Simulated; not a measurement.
The numbers below are computed, except where a source is named.
Species: the lawrencium ion Lr75+. Configuration: [Ar] 3d10 (the NIST ground configuration).

Level of theory: scalar-relativistic Kohn-Sham, PBE, spin-polarised, spherical densities, point nucleus (a radial shooting solver on a logarithmic mesh with Libxc functionals).

Energy parts (eV):
part                       energy
total                  -869480.48
kinetic                1122070.33
electron-nucleus      -2096290.29
Hartree                 114851.52
exchange-correlation    -10112.04

Orbitals (lengths in bohr, moments of r in powers of bohr):
[
 {"orbital": "1s", "occ.": "2", "eigenvalue (eV)": "-159771.2", "<1/r>": "154.8", "<r^2>": "0.0001854"},
 {"orbital": "2s", "occ.": "2", "eigenvalue (eV)": "-35499.61", "<1/r>": "36.57", "<r^2>": "0.002717"},
 {"orbital": "2p", "occ.": "6", "eigenvalue (eV)": "-29128.68", "<1/r>": "28.07", "<r^2>": "0.002620"},
 {"orbital": "3s", "occ.": "2", "eigenvalue (eV)": "-12897.22", "<1/r>": "13.53", "<r^2>": "0.01692"},
 {"orbital": "3p", "occ.": "6", "eigenvalue (eV)": "-11142.78", "<1/r>": "11.21", "<r^2>": "0.01888"},
 {"orbital": "3d", "occ.": "10", "eigenvalue (eV)": "-9970.792", "<1/r>": "10.24", "<r^2>": "0.01562"},
 {"orbital": "4s", "occ.": "0", "eigenvalue (eV)": "-6482.518", "<1/r>": "6.662", "<r^2>": "0.06391"},
 {"orbital": "4p", "occ.": "0", "eigenvalue (eV)": "-5816.730", "<1/r>": "5.799", "<r^2>": "0.07225"},
 {"orbital": "4d", "occ.": "0", "eigenvalue (eV)": "-5349.812", "<1/r>": "5.379", "<r^2>": "0.07047"},
 {"orbital": "4f", "occ.": "0", "eigenvalue (eV)": "-5020.681", "<1/r>": "5.072", "<r^2>": "0.05605"}
]

The highest occupied level is 3d at -9970.8 eV. For comparison, the ionisation energy in NIST's Atomic Spectra Database is 9920 eV (theoretical). In exact Kohn-Sham theory the highest level is minus the ionisation energy, but local and semilocal functionals leave it too shallow, through self-interaction and a potential that decays too fast; potentials with the right tail come closer.

Beside tabulated values, note that scalar-relativistic runs lack spin-orbit coupling.

The calculation behind this needed 0.21 s of wall time on one thread of Intel Xeon Platinum 8488C. The host was shared, so the time is rough.
